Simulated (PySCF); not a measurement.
An unknown gives this computed stick spectrum. The calculation used TDDFT B3LYP/def2-SVPD, vertical, gas phase, core orbitals frozen in the response (PySCF 2.14.0, density-fitted response routines). Geometries: GFN2-xTB, one conformer each.

```json
{"state": "S1", "E (eV)": "6.11", "f": "0.0008", "main configurations (H = HOMO, L = LUMO)": "H→L (98%)"}
{"state": "S2", "E (eV)": "8.33", "f": "0.026", "main configurations (H = HOMO, L = LUMO)": "H→L+1 (96%)"}
{"state": "S3", "E (eV)": "8.47", "f": "0.0012", "main configurations (H = HOMO, L = LUMO)": "H-3→L (85%)"}
{"state": "S4", "E (eV)": "8.65", "f": "0.045", "main configurations (H = HOMO, L = LUMO)": "H-1→L (85%)"}
{"state": "S5", "E (eV)": "9.05", "f": "0.018", "main configurations (H = HOMO, L = LUMO)": "H-2→L (46%), H→L+2 (34%)"}
{"state": "S6", "E (eV)": "9.10", "f": "0.0013", "main configurations (H = HOMO, L = LUMO)": "H-4→L (95%)"}
{"state": "S7", "E (eV)": "9.39", "f": "0.0037", "main configurations (H = HOMO, L = LUMO)": "H→L+2 (43%), H→L+3 (30%), H→L+4 (15%)"}
{"state": "S8", "E (eV)": "9.58", "f": "0.032", "main configurations (H = HOMO, L = LUMO)": "H→L+3 (53%), H→L+4 (25%), H-2→L (9%)"}
```

Triplets computed (Tamm–Dancoff): 5.53, 6.63, 8.05 eV.

Orbital energies (eV): HOMO-3 -11.20, HOMO-2 -11.10, HOMO-1 -10.68, HOMO -9.25, LUMO -1.21, LUMO+1 0.00, LUMO+2 0.78.

Task: Which candidate is it?
A. `C(CCC(F)(F)F)(F)=O`
B. `C=CC1=C(F)CPC1`
C. `Cc1oc(=O)oc1O`

Result: A. Its S1, at 6.11 eV, is the highest among the candidates; the nearest of the others has S1 at 5.05 eV. S1 is HOMO→LUMO (98%). Löwdin shares by element: HOMO oxygen 67%, carbon 18% or more, fluorine 10% or more; LUMO carbon 48% or more, oxygen 32%, fluorine 10% or more. At the same level the other candidates give, for their lowest levels:
- `C=CC1=C(F)CPC1`: 5.05 eV (f 0.135); 5.44 eV (f 0.228); 5.54 eV (f 0.004); 5.77 eV (f 0.147); 6.34 eV (f 0.028); T1 3.15 eV; HOMO -6.36, LUMO -1.09 eV
- `Cc1oc(=O)oc1O`: 5.02 eV (f 0.000); 5.93 eV (f 0.003); 6.01 eV (f 0.101); 6.43 eV (f 0.006); 6.81 eV (f 0.261); T1 4.38 eV; HOMO -6.44, LUMO -0.47 eV

Conformer computed: `[O:1]=[C:2]([F:3])[CH2:4][CH2:5][C:6]([F:7])([F:8])[F:9]`: O1–C2–C4–C5 15°, C2–C4–C5–C6 85°, C4–C5–C6–F7 62°.

Timing: 3 timed runs behind this (TDDFT B3LYP/def2-SVPD; inputs of 12 to 16 atoms) took 40 s to 1.9 min of wall time each, on one thread (processor not recorded).
